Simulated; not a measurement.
Results of a calculation; reference values are marked as such.
All-electron atom: Ag15+ in [Ar] 3d9 4s2 4p2 5s1 (not the ground configuration).

Code: a radial shooting solver on a logarithmic mesh with Libxc functionals. Model: scalar-relativistic Kohn-Sham, PBE, spin-unpolarised, spherical densities, finite nucleus; Fermi nuclear charge, rms radius 4.5454 fm.

Energy parts (Ry):
part                        energy
total                 -10428.65384
kinetic                10843.37524
electron-nucleus      -24248.66666
Hartree                 3245.31130
exchange-correlation    -268.67371

Orbitals (lengths in bohr, moments of r in powers of bohr; r(90%) holds 90 % of the orbital's charge):
orbital  occ.  eigenvalue (Ry)      <r>  r(90%)
1s          2        -1892.731  0.03111  0.0558
2s          2        -304.9453   0.1348   0.208
2p          6        -276.7963   0.1175   0.191
3s          2        -78.98029   0.3630   0.533
3p          6        -69.71869   0.3603   0.540
3d          9        -55.35678   0.3346   0.526
4s          2        -31.01707   0.7958    1.13
4p          2        -27.83384   0.8263    1.18
5s          1        -16.36641    1.440    2.00

The highest occupied level is 5s at -222.68 eV. Summed over all electrons, <r^2> = 7.816 bohr^2, which gives a Langevin (diamagnetic) susceptibility term of -6.19 x 10^-6 cm^3/mol. The density falls to 0.001 e/bohr^3 at r = 2.43 bohr.

The calculation behind this took 0.09 s on one thread (processor not recorded).
